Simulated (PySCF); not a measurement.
HCl$_{3}$HfO, singlet, at a GFN2-xTB geometry (such geometries of metal compounds can be far from the true shape) (core potentials on Hf).

Here is a job for PySCF.
```python
from pyscf import gto, scf, dft

mol = gto.Mole()
mol.atom = '''
    Hf   -0.14925711    0.14034048    0.03130687
    Cl    1.67998636    1.13370639   -0.80467477
    Cl    0.56239264   -0.67929444    1.99434686
    Cl   -0.64878279   -1.60501277   -1.29865558
    O    -1.72626897    1.07595861    0.00766214
    H    -2.53447159    0.84803059   -0.46267216
'''
mol.basis = 'def2-svp'
mol.ecp = {'Hf': 'def2-svp'}
mol.verbose = 4
mol.build()

mf = dft.RKS(mol)
mf.xc = 'camb3lyp'
mf.kernel()
```

Task: Give the HOMO energy at the level PySCF with CAMB3LYP/def2-SVP.

Result: -10.55 eV

Task: Predict the Mulliken (on the basis functions themselves) charges in atom order from CAMB3LYP/def2-SVP.

Result: Hf1 0.76, Cl2 -0.21, Cl3 -0.21, Cl4 -0.22, O5 -0.36, H6 0.23

Task: Roughly what does it cost on one core?

Result: about 14 core-seconds (a rough figure).
